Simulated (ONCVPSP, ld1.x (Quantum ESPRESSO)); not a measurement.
Hardness and transferability of assorted potentials

Generated with ld1.x 7.5 (TM, RRKJ, ultrasoft, PAW), atompaw 4.2 or ONCVPSP 4.0.1. The cutoff is in Ry: for ld1.x and atompaw files where the sum of valence levels is converged to 10 mRy in a Bessel basis, for ONCV files where the hardest occupied wave has 1 mHa per electron of residual kinetic energy. The error is the largest all-electron minus pseudo excitation energy over each file’s own test configurations (ionisations up to +4, promotions, holes and added fractions of an electron), all of which were solved. The labels leave out finer settings (local radius, basis sizes, second energies), which also bear on the numbers. Spin-polarised tests are not counted. The rows are a selection from randomly drawn settings: files with unsolved tests, undetermined cutoffs or missed reference levels are left out.

A true bound ghost makes a file unfit for plane-wave use even where its test errors are small: the radial tests pick states by their node count and pass the ghost by.

```tsv
element	potential	cutoff (Ry)	largest error (meV)	bound ghosts
Mg	ONCV, PBEsol, scalar-relativistic, rc 1.25/0.80/1.10 (spd), local smoothed, core correction no, reference 2s2 2p6 3s2, qcut 11.4/17.8/8.2, projectors 2/2/2	228	-147	none
Ge	ONCV, PBEsol, scalar-relativistic, rc 1.25/1.30/0.65 (spd), local d, core correction yes, reference 3s2 3p6 3d10 4s1.5 4p2.5, qcut 11.8/11.7/15.7, projectors 2/2/0	785	-348	none
Nb	ONCV, PBEsol, fully relativistic, rc 1.30/1.40/2.10 (spd), local smoothed, core correction yes, reference 4s2 4p6 4d4, qcut 4/6.5/9, projectors 3/2/2	201	+3.9	s
Ru	ultrasoft, LDA (PZ), fully relativistic, rc 3.00/3.40/1.40/3.20 (spdf), local smoothed, core correction no, reference 4d7 5s0.75 5p0.25	50	-95	none
Sb	TM, revPBE, fully relativistic, rc 2.05/1.60/1.40 (spd), local smoothed, core correction yes, reference 4d10 5s1.5 5p3.5	100	-126	none
Ir	ONCV, PBE, scalar-relativistic, rc 1.50/1.55/1.55 (spd), local smoothed, core correction yes, reference 5s2 5p6 5d7 6s2, qcut 8.4/6.9/7.4, projectors 2/1/2	53	-12	none
Fr	TM, PBE, scalar-relativistic, rc 3.90/4.20/3.15 (spd), local smoothed, core correction no, reference 7s1 7p0	6	+161	none
```

(1) Fill in the row for At: ONCV, PBE, scalar-relativistic, rc 1.75/1.85/1.50 (spd), local smoothed, core correction no, reference 5d10 6s2 6p5, qcut 2.9/5.2/9.4, projectors 2/2/2.

(2) Fill in the row for Np: ONCV, PBEsol, scalar-relativistic, rc 3.65/2.90/3.40/1.55 (spdf), local smoothed, core correction yes, reference 5f4 6p6 6d2 7s1, qcut 1.7/5.6/4.1/13.1, projectors 3/2/2/1.

Results:

(1) cutoff 62 Ry, largest error -250 meV, bound ghosts: p.

(2) cutoff 103 Ry, largest error -45 meV, bound ghosts: s.

Run times: 9 timed runs behind this took 2 to 8.8 s of wall time each (median 4.8 s), on one thread (processor not recorded).
